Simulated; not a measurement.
Species: Rn68+. Configuration: [Ar]. All-electron calculation, Dirac Kohn-Sham, relativistic LDA (MacDonald-Vosko exchange, VWN5 correlation), spin-unpolarised, spherical densities, finite nucleus; Fermi nuclear charge, rms radius 5.6915 fm. Program: a radial shooting solver on a logarithmic mesh with Libxc functionals.

Radial electron density D(r) = 4 pi r^2 rho(r):

```
   r/bohr * D(r) (the largest magnitude, 150, reaches the edge; | marks zero)
 0.001717 |           *
 0.002131 |               *
 0.002624 |                   *
 0.003256 |                        *
 0.004042 |                              *
 0.005016 |                                   *
 0.006225 |                                        *
 0.007726 |                                            *
 0.009589 |                                              *
   0.0119 |                                             *
  0.01477 |                                           *
  0.01833 |                                         *
  0.02275 |                                         *
  0.02824 |                                             *
  0.03477 |                                                   *
  0.04315 |                                                      *
  0.05355 |                                                 *
  0.06646 |                                    *
  0.08249 |                        *
   0.1024 |                     *
   0.1271 |                        *
   0.1577 |                      *
   0.1957 |             *
   0.2429 |    *
   0.3015 |*
   0.3741 *
   0.4643 *
```

D(r) has 3 maxima, at r = 0.00998, 0.0428, 0.138 bohr, and minima at 0.0203, 0.0992 bohr, inside which lie 2.08, 10.50 electrons.

The calculation behind this needed 0.06 s on one thread (processor not recorded).
